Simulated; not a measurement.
All-electron atom: Pa40+ in [Kr] 4d10 4f5 (the NIST ground configuration). Calculated with a radial shooting solver on a logarithmic mesh with Libxc functionals: Dirac Kohn-Sham, PBE, spin-unpolarised, spherical densities, finite nucleus; open shells fill j = l - 1/2 first; Fermi nuclear charge, rms radius 5.6995 fm. Some entries of the table are withheld. Estimate them.

orbital  occ.  eigenvalue (eV)  <1/r> (bohr^-1)
1s1/2       2        -114237.1            120.1
2s1/2       2              (1)            30.31
2p1/2       2              (2)              (3)
2p3/2       4              (4)              (5)
3s1/2       2        -6847.143            11.09
3p1/2       2        -6511.327            11.00
3p3/2       4        -5670.337            8.957
3d3/2       4        -5132.991            8.847
3d5/2       6        -4961.039            8.429
4s1/2       2              (6)            4.985
4p1/2       2              (7)            4.894
4p3/2       4              (8)            4.200
4d3/2       4        -2147.291              (9)
4d5/2       6        -2098.972             (10)
4f5/2       5        -1797.422            3.716
4f7/2       0        -1783.398            3.664

Answer. 
(1) 2s1/2 eigenvalue (eV): -22550.22
(2) 2p1/2 eigenvalue (eV): -21814.96
(3) 2p1/2 <1/r> (bohr^-1): 30.29
(4) 2p3/2 eigenvalue (eV): -18188.83
(5) 2p3/2 <1/r> (bohr^-1): 22.50
(6) 4s1/2 eigenvalue (eV): -2785.319
(7) 4p1/2 eigenvalue (eV): -2633.862
(8) 4p3/2 eigenvalue (eV): -2388.348
(9) 4d3/2 <1/r> (bohr^-1): 4.059
(10) 4d5/2 <1/r> (bohr^-1): 3.917

Timing: the calculation behind this took 0.2 s of wall time on one thread (processor not recorded).
